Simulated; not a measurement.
Consider the ligand exchange at a Ga–C bond: `C[CH](C)[Ga]([Cl])[O][SiH3]` + NH₃ → `[NH2][Ga]([Cl])[O][SiH3]` + `CCC`.

Calculated with an electronic-structure code (gas phase, PBE0-D4/def2-TZVP geometries, no zero-point term in ΔE). CCSD(T)/CBS is the MP2 limit (def2-TZVPP, def2-QZVPP) plus CCSD(T) − MP2 in def2-TZVPP, frozen cores. This one scheme is used for every species. DFT in def2-TZVPP. HSE06 is defined as in plane-wave codes. For Ga outer-core shells are correlated without core-valence functions, which leaves a few kJ/mol of doubt a bond. Scalar relativity is left out up to krypton. Each species was taken in one conformer, which may not be the lowest.

`C[CH](C)[Ga]([Cl])[O][SiH3]`:

Z-matrix (Å, degrees):
```
C
C 1 1.525
H 1 1.094 2 111.5
H 1 1.092 2 112.3 3 120.9
H 1 1.095 2 110.2 3 -118.8
C 2 1.523 1 112.7 3 59.5
Ga 2 1.965 1 110.9 3 -66.9
H 2 1.098 1 108.4 3 179.8
H 6 1.092 2 112.3 1 179.2
H 6 1.095 2 110.3 1 58.9
H 6 1.093 2 111.6 1 -60.1
Cl 7 2.153 2 124.4 1 147.6
O 7 1.777 2 122.5 1 -32.6
Si 13 1.636 7 137.0 2 -180.0
H 14 1.489 13 111.3 7 -59.5
H 14 1.487 13 108.2 7 -179.0
H 14 1.489 13 111.2 7 61.5
```

NH₃:

Cartesian coordinates in Å:
```
N 0.098 0.149 0.218
H 0.839 -0.352 -0.256
H -0.587 -0.538 0.509
H -0.350 0.741 -0.471
```

`[NH2][Ga]([Cl])[O][SiH3]`:

Z-matrix (Å, degrees):
```
Si
O 1 1.636
H 1 1.485 2 108.0
H 1 1.489 2 111.2 3 119.6
H 1 1.489 2 111.1 3 -119.6
Ga 2 1.767 1 136.9 3 179.6
Cl 6 2.131 2 118.2 1 -0.1
N 6 1.792 2 120.1 1 177.3
H 8 1.005 6 121.9 2 11.8
H 8 1.005 6 122.1 2 171.0
```

`CCC`:

Z-matrix (Å, degrees):
```
C
C 1 1.519
H 1 1.094 2 111.1
H 1 1.094 2 111.1 3 119.5
H 1 1.093 2 111.7 3 -120.3
C 2 1.519 1 112.7 3 -59.7
H 2 1.095 1 109.5 3 178.2
H 2 1.095 1 109.5 3 62.4
H 6 1.094 2 111.0 1 59.7
H 6 1.093 2 111.7 1 -180.0
H 6 1.094 2 111.1 1 -59.7
```

| level | ΔE (kcal/mol) | difference from CCSD(T)/CBS |
| --- | --- | --- |
| BLYP-D4 | -9.2 | 1.4 |
| PBE0-D4 | -10.5 | 0.1 |
| HSE06-D4 | -10.5 | 0.1 |
| CAM-B3LYP-D4 | -12.5 | -1.9 |
| revPBE | -11.0 | -0.4 |
| CAM-B3LYP | -14.2 | -3.6 |
| CCSD/def2-TZVPP | -12.7 | -2.1 |
| HF/def2-QZVPP | -18.0 | -7.4 |
| SCS-MP2/def2-QZVPP | -12.2 | -1.6 |
| HF/CBS(def2) | -18.0 | -7.4 |
| CCSD(T)/CBS | -10.6 | 0 |

Largest T1 diagnostic among the species: 0.012.

Leaving LDA and LC-ωPBE aside and taking each functional with its dispersion term where it has one, the values, not all of them listed here, spread over 4.5 kcal/mol, from B2PLYP to revPBE-D4. From PBE to PBE0 (25 % exact exchange), in def2-TZVPP and without D4, ΔE moves by −1.4 kcal/mol. In def2-TZVPP, CCSD(T) changes the Hartree–Fock value by +6.1 kcal/mol (the triples alone add +0.9 kcal/mol) and MP2 changes it by +6.3 kcal/mol.

CCSD(T)/CBS has its own doubt, a few kJ/mol and more with outer-core shells, so smaller differences from it don't rank the levels.

Wall-clock times of runs on species here (4 to 17 atoms): revPBE-D4/def2-TZVPP single point (4 runs), 0.56 to 4.1 s each on 2 threads, plus one NVIDIA H100 GPU for one of the runs; PBE-D4/def2-TZVPP single point (4 runs), 1.1 to 5.5 s each on 2 threads, plus one NVIDIA H100 GPU for one of the runs; CAM-B3LYP-D4/def2-TZVPP single point (4 runs), 0.56 to 11 s each on 2 threads, plus one NVIDIA H100 GPU for one of the runs; CCSD(T)/def2-QZVPP single point, 10 s on 2 threads; CCSD(T)/def2-TZVPP single point (4 runs), 1.6 to 55 s each on 2 threads, plus one NVIDIA H100 GPU for 2 of the runs; PBE0-D4/def2-TZVP vibrational analysis (3 runs), 7.5 s to 1.7 min each on 2 threads, plus one NVIDIA H100 GPU for one of the runs. The processor was AMD EPYC 7R13 (where recorded). Some hosts and some GPUs were shared, and the program was a development build.
